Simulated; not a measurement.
**Worked example: GeH2(GeH3)(OH) + CH8O2Si2 → Ge2H6O2 + SiH(CH3)(OH)(SiH3)**

Species: GeH2(GeH3)(OH), singlet; CH8O2Si2 `C[SiH](O)[SiH2]O`, singlet; Ge2H6O2 `[OH][GeH2][GeH2][OH]`, singlet; SiH(CH3)(OH)(SiH3), singlet. The partners trade H for OH: Ge–H and Si–OH bonds give way to Ge–OH and Si–H.

Shapes, held fixed at every level: PBE0-D4/def2-TZVP. Flexible molecules stand in one conformer, not always the lowest. Programs: an electronic-structure code. Electronic energies: no zero-point or thermal term.

At CCSD(T)/def2-TZVPP; 1 Eh = 2625.50 kJ/mol:

| species | energy (Eh) |
| --- | --- |
| GeH2(GeH3)(OH) | -4229.966474 |
| CH8O2Si2 | -771.319004 |
| Ge2H6O2 | -4305.128462 |
| SiH(CH3)(OH)(SiH3) | -696.132779 |

Problem. Work out ΔE of the reaction at this level.

Solution. 
1. Products less reactants: (-4305.128462) + (-696.132779) − [(-4229.966474) + (-771.319004)] = 0.024237 Eh = +63.6 kJ/mol.

Other levels give +61.2 (PBE-D4/def2-TZVPP) to +68.0 kJ/mol (wB97M-V/def2-TZVPP). No measured value is set beside it here. Relativity is left out for Ge. Outer-core shells of Ge are correlated in most correlated rows, in sets that cover them unevenly.

Timing: 23 timed runs behind this (inputs of 9 to 13 atoms) took 2.1 s to 4.4 min of wall time each (median 7 s), on 4 threads of AMD EPYC 7B13 or Arm Neoverse V2 (where recorded). Some hosts were shared, so the times are rough. The program was a development build.
